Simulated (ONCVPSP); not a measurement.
# Plane-wave convergence, ONCV potential for uranium

* Element: U
* Generator: ONCVPSP 4.0.1
* Type: optimised norm-conserving Vanderbilt (ONCV)
* Functional: LDA (Perdew-Zunger)
* Relativity: scalar-relativistic
* Frozen core: [Xe] 4f14 5d10 6s2
* Valence charge: 12
* Reference configuration: 5f3 6p6 6d1 7s2
* Partial waves: 7s: rc 3.20 bohr, ncon 4, nbas 9, qcut 1.6 1/bohr, 1 projector; 6p: rc 1.80 bohr, ncon 4, nbas 8, qcut 4.5 1/bohr, 2 projectors, debl 1.5 Ha; 6d: rc 4.00 bohr, ncon 4, nbas 8, qcut 3.3 1/bohr, 2 projectors, debl 0.7 Ha; 5f: rc 1.55 bohr, ncon 4, nbas 9, qcut 9.8 1/bohr, 2 projectors, debl 0.8 Ha
* Local potential: polynomial inside 1.10 bohr (lpopt 5, dvloc0 1 Ha)
* Core correction: none

Task: For each optimised wave give the share of its norm inside rc, the residual kinetic energy above qcut (Ha) and the cutoffs (Ha) for errors of 10, 1, 0.1 and 0.01 mHa per electron.

Result:

```
         wave  norm inside rc  residual KE  10 mHa  1 mHa  0.1 mHa  0.01 mHa
           7s           0.285      4.6e-03     1.0    3.2     16.2      22.3
           6p           0.527      4.6e-03     8.7   29.8     59.9      69.7
p projector 2           0.152      4.3e-03     8.6   18.4     58.3      86.2
           6d           0.753      8.1e-06     2.9    3.9      4.8       5.8
d projector 2           0.238      5.0e-05     3.3    4.4      5.4       8.1
           5f           0.630      3.1e-05    34.1   40.5     45.4      89.5
f projector 2           0.097      1.3e-05    30.3   37.9     43.7      49.2
```

The occupied waves need 41 Ha and 60 Ha for 1 and 0.1 mHa. Note: ghosts flagged at negative energy: s at -421.9 eV, s at -104.0 eV, p at -43.7 eV, d at -54.3 eV; no localised positive-energy state flagged. A true bound ghost makes a file unfit for plane-wave use. 1 of 4 tests not solved or not reliable.

The ONCVPSP run behind this took 6.3 s of wall time on one thread (processor not recorded).
